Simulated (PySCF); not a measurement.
Cl4F2Ga2, singlet, at a GFN2-xTB geometry (such geometries of metal compounds can be far from the true shape).

Input for PySCF:
```python
from pyscf import gto, scf, dft

mol = gto.M(
    atom='''
Ga    1.613427    0.001434    0.000811
Ga   -1.613427   -0.001434   -0.000811
F    -0.001106    1.246955   -0.004118
Cl    2.339497    0.008458    1.932763
Cl    2.341451   -0.004297   -1.930409
F     0.001106   -1.246955    0.004118
Cl   -2.341451    0.004297    1.930409
Cl   -2.339497   -0.008458   -1.932763
''',
    basis='sto-3g',
    charge=0,
    spin=0,
    verbose=4,
)

mf = dft.RKS(mol)
mf.xc = 'pbe'
mf.kernel()
```

Question: What dipole moment does PBE/STO-3G run with PySCF give?

Answer: 0.00 D

Question: Estimate the HOMO energy that PBE/STO-3G returns for this input.

Answer: -1.86 eV

Question: Give the total energy at the level PBE/STO-3G.

Answer: -5820.6927 Eh

Question: What is the computed Mulliken (on the basis functions themselves) charges in atom order (PBE/STO-3G)?

Answer: Ga1 0.51, Ga2 0.51, F3 -0.06, Cl4 -0.23, Cl5 -0.23, F6 -0.06, Cl7 -0.23, Cl8 -0.23

Question: Estimate the HOMO-LUMO gap that PBE/STO-3G returns for this input.

Answer: 1.34 eV
